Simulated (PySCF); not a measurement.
## A survey of ¹⁹F NMR shifts

- geometry from GFN2-xTB
- PBE0/pcSseg-1 with gauge-including orbitals
- program: PySCF 2.14
- rapidly exchanging positions averaged, single conformer, relativity neglected, in vacuum

Shieldings were converted by a linear fit to measured shifts: ¹⁹F (scatter 6.0 ppm rms, 7.0 ppm with the 5 outliers that the fit left out vs CFCl3, solution or neat liquid, with a term for F on sp3 carbon). A few per cent of atoms miss by over 2 rms, more outside the fitted compound classes.

Question: Give the ¹⁹F shifts of `FCC[C@@H]1CS[SiH2]S1`, `C[C@@H](F)[C@H]1CS[SiH2]S1`, `C[C@@H]1[SiH2]SCS[C@@H]1F`.

Answer: 
```tsv
compound	environment	δ (ppm)
FCC[C@@H]1CS[SiH2]S1	fluorine on an sp3 carbon	-221.0
C[C@@H](F)[C@H]1CS[SiH2]S1	fluorine on an sp3 carbon	-174.0
C[C@@H]1[SiH2]SCS[C@@H]1F	fluorine on an sp3 carbon	-173.1
```

Question: Order these by ¹⁹F shift, lowest first.
A. F[C@@H]1CCSCS[SiH2]1
B. C[C@]1(F)C[SiH2]SCS1
C. C[C@H](F)S(=O)(=O)Cl

Answer: A (-223.1 ppm, fluorine on an sp3 carbon), C (-168.2 ppm, fluorine on an sp3 carbon), B (-132.6 ppm, fluorine on an sp3 carbon).

Timing: 6 timed runs behind this (PBE0/pcSseg-1 NMR shielding; inputs of 11 to 17 atoms) needed 14 s to 2.2 min of wall time each (median 59 s), on one thread of various Arm Neoverse and Intel Xeon processors. The hosts were shared with other jobs.
